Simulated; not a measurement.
Reactions of `[CH3][GeH2][C]#CF`.

Isolated molecules relaxed with PBE0-D4/def2-TZVP; ΔE leaves out vibrations. CCSD(T)/CBS adds triple-zeta CCSD(T) − MP2 to the extrapolated MP2 energy (def2 sets, frozen cores). This one scheme is used for every species. DFT in def2-TZVPP. For Ge outer-core shells are correlated without core-valence functions, which leaves a few kJ/mol of doubt a bond. Scalar relativity is left out up to krypton. One conformer a species, not always the lowest.

```tsv
reaction	CCSD(T)/CBS(def2) (kJ/mol)
`[CH3][GeH2][C]#CF` + H₂S → `[CH3][GeH2][SH]` + `C#CF`	-21
`[CH3][GeH2][C]#CF` + `C=[N][AlH2]` → `C=[N][GeH2][CH3]` + `FC#[C][AlH2]`	28
`[CH3][GeH2][C]#CF` + CH₃NH₂ → `C[NH][GeH2][CH3]` + `C#CF`	25
`[CH3][GeH2][C]#CF` + `C=N` → `C=[N][GeH2][CH3]` + `C#CF`	?
```

(1) Fill in the missing values. (Estimate.)

Largest T1 diagnostic: 0.015, for `C=[N][AlH2]`.

Answers

(1) The program gave: `[CH3][GeH2][C]#CF` + `C=N` → `C=[N][GeH2][CH3]` + `C#CF`: +23.4 kJ/mol.

Wall times of runs on species here: PBE0-D4/def2-TZVP vibrational analysis (9 runs), 2.9 s to 3.3 min each. They ran on 2 to 4 threads of various AMD EPYC, Arm Neoverse and Intel Xeon processors (where recorded). Some shared hosts; development build.
